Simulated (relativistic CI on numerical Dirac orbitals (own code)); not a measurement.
**Line list: Forbidden lines, Rf65+**

Method of calculation: Dirac-Coulomb-Breit CI, orbitals from a KLI potential per configuration, QED by a radiative potential, unscaled Slater integrals (own radial code, finite nucleus).

CI space (outside the closed core [Ar] 3d10): 4s²4p⁶4d³, 4s²4p⁶4d²4f, 4s²4p⁵4d⁴, 4s4p⁶4d⁴, 4s4p⁶4d³4f, 4s²4p⁶4d4f5s, 4s²4p⁶4d²5s, 4s²4p⁶4d²5p, 4s²4p⁶4d²5d, 4s²4p⁵4d³5s, 4s²4p⁶4d4f², 4s²4p⁶4f³, 4s4p⁶4d4f³, 4s²4p⁶4f²5s, 4s²4p⁶4f²5p, 4s²4p⁶4d5s², 4s²4p⁶4f5s², 4s4p⁶4d4f5s², 4s²4p⁶5s²5p. Double excitations out of closed p, d and f shells are left out; levels of such configurations are missing from the list, as are those of other unlisted configurations, and high levels can miss mixing partners. These lack a partner that the ground configuration has and come out too high: 4s²4p⁶4d²5d, 4s²4p⁵4d³5s.

```
λ vac (Å)                      Lower                      Upper  Type   A (s⁻¹)  E lower (10³ cm⁻¹)  E upper (10³ cm⁻¹)
   89.591        4s²4p⁶4d³ ⁴F5/2 [2]       4s²4p⁶4d³ ²D3/2 [16]    M1  1.44e+06               842.8              1959.0
   91.843        4s²4p⁶4d³ ⁴P3/2 [3]       4s²4p⁶4d³ ²D3/2 [16]    M1  7.31e+05               870.2              1959.0
   96.810        4s²4p⁶4d³ ⁴F7/2 [8]       4s²4p⁶4d³ ²D5/2 [20]    M1  3.67e+06              1730.3              2763.2
   97.226        4s²4p⁶4d³ ²D3/2 [1]        4s²4p⁶4d³ ²D5/2 [7]    M1  7.24e+05                 0.0              1028.5
   99.044        4s²4p⁶4d³ ⁴F5/2 [2]       4s²4p⁶4d³ ²F7/2 [14]    M1  3.27e+05               842.8              1852.4
   101.63       4s²4p⁶4d³ ⁴P3/2 [10]       4s²4p⁶4d³ ²D5/2 [20]    M1  7.39e+06              1779.3              2763.2
   103.51       4s²4p⁶4d³ ⁴P5/2 [12]       4s²4p⁶4d³ ²D5/2 [20]    M1  6.28e+06              1797.1              2763.2
   104.78        4s²4p⁶4d³ ⁴F5/2 [2]       4s²4p⁶4d³ ⁴P5/2 [12]    M1  1.40e+06               842.8              1797.1
   104.91        4s²4p⁶4d³ ²H9/2 [4]       4s²4p⁶4d³ ²F7/2 [14]    M1  1.88e+06               899.3              1852.4
   104.94        4s²4p⁶4d³ ²G7/2 [6]       4s²4p⁶4d³ ²F5/2 [15]    M1  3.30e+06               901.6              1854.5
   105.17        4s²4p⁶4d³ ²G7/2 [6]       4s²4p⁶4d³ ²F7/2 [14]    M1  2.49e+06               901.6              1852.4
   106.78        4s²4p⁶4d³ ⁴F5/2 [2]       4s²4p⁶4d³ ⁴P3/2 [10]    M1  5.66e+06               842.8              1779.3
   107.13       4s²4p⁶4d³ ⁴P3/2 [10]       4s²4p⁶4d³ ²P3/2 [19]    M1  8.55e+06              1779.3              2712.7
   107.47        4s²4p⁶4d³ ²D5/2 [7]       4s²4p⁶4d³ ²D3/2 [16]    M1  6.99e+06              1028.5              1959.0
   107.88        4s²4p⁶4d³ ⁴P3/2 [3]       4s²4p⁶4d³ ⁴P5/2 [12]    M1  7.99e+06               870.2              1797.1
   108.00        4s²4p⁶4d³ ⁴P3/2 [3]       4s²4p⁶4d³ ²P1/2 [11]    M1  9.60e+05               870.2              1796.1
   108.02  4s²4p⁶4d²4f ⁴I°13/2 [108]  4s²4p⁶4d²4f ⁴I°15/2 [188]    M1  8.22e+06              4592.9              5518.7
   109.02        4s²4p⁶4d³ ⁴F7/2 [8]       4s²4p⁶4d³ ²G9/2 [18]    M1  1.27e+07              1730.3              2647.6
   109.10       4s²4p⁶4d³ ²P1/2 [11]       4s²4p⁶4d³ ²P3/2 [19]    M1  5.84e+06              1796.1              2712.7
   109.22       4s²4p⁶4d³ ⁴P5/2 [12]       4s²4p⁶4d³ ²P3/2 [19]    M1  7.55e+06              1797.1              2712.7
   109.59        4s²4p⁶4d³ ²H9/2 [4]      4s²4p⁶4d³ ²H11/2 [13]    M1  4.60e+06               899.3              1811.7
   109.79       4s²4p⁶4d³ ²F7/2 [14]       4s²4p⁶4d³ ²D5/2 [20]    M1  2.39e+06              1852.4              2763.2
   109.80     4s²4p⁵4d⁴ ⁴I°13/2 [54]    4s²4p⁵4d⁴ ⁴I°15/2 [142]    M1  4.73e+06              3978.9              4889.7
   110.00        4s²4p⁶4d³ ⁴P3/2 [3]       4s²4p⁶4d³ ⁴P3/2 [10]    M1  1.35e+07               870.2              1779.3
   110.05       4s²4p⁶4d³ ²F5/2 [15]       4s²4p⁶4d³ ²D5/2 [20]    M1  4.00e+06              1854.5              2763.2
   111.15        4s²4p⁶4d³ ²D3/2 [1]        4s²4p⁶4d³ ⁴P1/2 [5]    M1  3.56e+06                 0.0               899.7
   111.55        4s²4p⁶4d³ ⁴P1/2 [5]       4s²4p⁶4d³ ²P1/2 [11]    M1  1.42e+07               899.7              1796.1
   111.66        4s²4p⁶4d³ ²G7/2 [6]       4s²4p⁶4d³ ⁴P5/2 [12]    M1  5.02e+05               901.6              1797.1
   112.68        4s²4p⁶4d³ ⁴F5/2 [2]        4s²4p⁶4d³ ⁴F7/2 [8]    M1  1.67e+07               842.8              1730.3
   112.75     4s²4p⁵4d⁴ ²K°15/2 [57]    4s²4p⁵4d⁴ ⁴I°15/2 [142]    M1  5.02e+06              4002.8              4889.7
   112.76        4s²4p⁶4d³ ⁴F9/2 [9]       4s²4p⁶4d³ ²G9/2 [18]    M1  9.15e+06              1760.7              2647.6
   113.69        4s²4p⁶4d³ ⁴P1/2 [5]       4s²4p⁶4d³ ⁴P3/2 [10]    M1  2.37e+06               899.7              1779.3
   114.92        4s²4p⁶4d³ ²D3/2 [1]        4s²4p⁶4d³ ⁴P3/2 [3]    M1  9.70e+06                 0.0               870.2
   116.08        4s²4p⁶4d³ ²H9/2 [4]        4s²4p⁶4d³ ⁴F9/2 [9]    M1  7.87e+06               899.3              1760.7
   116.39        4s²4p⁶4d³ ²G7/2 [6]        4s²4p⁶4d³ ⁴F9/2 [9]    M1  4.45e+06               901.6              1760.7
   118.65        4s²4p⁶4d³ ²D3/2 [1]        4s²4p⁶4d³ ⁴F5/2 [2]    M1  1.26e+07                 0.0               842.8
   119.64      4s²4p⁶4d³ ²H11/2 [13]       4s²4p⁶4d³ ²G9/2 [18]    M1  8.78e+05              1811.7              2647.6
   120.47     4s²4p⁵4d⁴ ²I°13/2 [64]    4s²4p⁵4d⁴ ⁴I°15/2 [142]    M1  1.03e+06              4059.6              4889.7
   120.67        4s²4p⁶4d³ ²G7/2 [6]        4s²4p⁶4d³ ⁴F7/2 [8]    M1  4.02e+06               901.6              1730.3
   121.07        4s²4p⁶4d³ ²D5/2 [7]       4s²4p⁶4d³ ²F5/2 [15]    M1  4.10e+06              1028.5              1854.5
   121.37        4s²4p⁶4d³ ²D5/2 [7]       4s²4p⁶4d³ ²F7/2 [14]    M1  1.10e+06              1028.5              1852.4
   124.34       4s²4p⁶4d³ ²D3/2 [16]       4s²4p⁶4d³ ²D5/2 [20]    M1  1.77e+06              1959.0              2763.2
   124.45  4s²4p⁶4d²4f ²K°15/2 [122]  4s²4p⁶4d²4f ⁴I°15/2 [188]    M1  3.04e+06              4715.2              5518.7
   130.11        4s²4p⁶4d³ ²D5/2 [7]       4s²4p⁶4d³ ⁴P5/2 [12]    M1  3.31e+06              1028.5              1797.1
   133.20        4s²4p⁶4d³ ²D5/2 [7]       4s²4p⁶4d³ ⁴P3/2 [10]    M1  6.76e+05              1028.5              1779.3
```

Terms are leading LS components. Brackets give the number of a level in order of energy, since labels repeat. The list gives strong lines, with weight on those to low levels, among the lowest 200 of 2172 levels, so that lines to higher ones, which can be the strongest, are missing. Levels whose partners in the same complex of configurations lie outside the list can be far off, and so can their lines. Rates are taken at the computed energies, electric ones in the length gauge.

At this charge energies of transitions that change n are usually good to better than 1 %, and those within a shell (Δn = 0) to a few per cent.

LS names give the leading component of a level, which can be under half, so a name can repeat, a term be missing and a line seem to break the LS rules.

Time and hardware: the calculation behind this took 2.5 s of wall time on one thread of AMD EPYC 7R43 (Zen 3). The host was shared with other jobs.
